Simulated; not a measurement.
The numbers below are computed, except where a source is named.
All-electron atom: Es XI in [Hg] 5f5 6p4 (not the ground configuration). Code: a radial shooting solver on a logarithmic mesh with Libxc functionals. Model: scalar-relativistic Kohn-Sham, r2SCAN, spin-polarised, spherical densities, finite nucleus; open shells are filled with parallel spins first (spin-orbit coupling, left out, can overturn this in heavy ions); meta-GGA in the generalised Kohn-Sham scheme; Fermi nuclear charge, rms radius 5.85 fm (estimated from 0.836 A^(1/3) + 0.57 fm).

Normalised radial functions P(r) = r R(r), r in bohr:

r	5d down	6s up	5f up
0.002131	0.0003	0.1427	0.0000
0.002461	0.0004	0.1505	0.0000
0.00282	0.0006	0.1569	0.0000
0.003256	0.0009	0.1624	0.0000
0.003761	0.0013	0.1660	0.0000
0.004343	0.0019	0.1670	0.0000
0.005016	0.0028	0.1647	0.0000
0.005793	0.0041	0.1583	0.0000
0.00669	0.0059	0.1468	0.0001
0.007726	0.0085	0.1295	0.0001
0.008852	0.0119	0.1071	0.0002
0.01022	0.0171	0.0764	0.0003
0.01181	0.0243	0.0385	0.0005
0.01363	0.0343	-0.0061	0.0008
0.01575	0.0481	-0.0560	0.0013
0.01819	0.0669	-0.1086	0.0021
0.021	0.0919	-0.1599	0.0035
0.02426	0.1245	-0.2045	0.0056
0.02779	0.1635	-0.2342	0.0088
0.03209	0.2144	-0.2455	0.0140
0.03706	0.2750	-0.2289	0.0219
0.0428	0.3437	-0.1794	0.0339
0.04943	0.4163	-0.0962	0.0516
0.05709	0.4854	0.0149	0.0769
0.06593	0.5397	0.1395	0.1122
0.07614	0.5644	0.2541	0.1597
0.08724	0.5452	0.3269	0.2171
0.1007	0.4645	0.3386	0.2911
0.1164	0.3120	0.2641	0.3762
0.1344	0.0903	0.1044	0.4660
0.1552	-0.1798	-0.1103	0.5496
0.1792	-0.4566	-0.3221	0.6113
0.207	-0.6816	-0.4570	0.6329
0.239	-0.7903	-0.4506	0.5951
0.2739	-0.7399	-0.2914	0.4918
0.3163	-0.5063	0.0075	0.3062
0.3653	-0.1131	0.3491	0.0508
0.4218	0.3689	0.6083	-0.2515
0.4872	0.8395	0.6721	-0.5643
0.5626	1.1956	0.4899	-0.8440
0.6498	1.3669	0.0975	-1.0489
0.7504	1.3382	-0.3913	-1.1508
0.8597	1.1624	-0.8091	-1.1463
0.9929	0.8890	-1.0898	-1.0478
1.147	0.6023	-1.1509	-0.8797
1.324	0.3602	-1.0151	-0.6763
1.529	0.1887	-0.7613	-0.4719
1.766	0.0854	-0.4856	-0.2950
2.04	0.0325	-0.2606	-0.1624
2.356	0.0101	-0.1155	-0.0772
2.699	0.0027	-0.0441	-0.0327
3.117	0.0005	-0.0126	-0.0109
3.6	0.0001	-0.0028	-0.0029
4.157	0.0000	-0.0005	-0.0006

5d down: eigenvalue -298.48 eV, 2 radial nodes at r = 0.141, 0.378 bohr, <r> = 0.737 bohr, 90 % of the charge inside 1.06 bohr. 6s up: eigenvalue -211.86 eV, 5 radial nodes at r = 0.0134, 0.0561, 0.144, 0.315, 0.669 bohr, <r> = 1.16 bohr, 90 % of the charge inside 1.61 bohr. 5f up: eigenvalue -166.03 eV, 1 radial node at r = 0.375 bohr, <r> = 0.919 bohr, 90 % of the charge inside 1.38 bohr.

The run behind this took 0.21 s of wall time on one thread (processor not recorded).
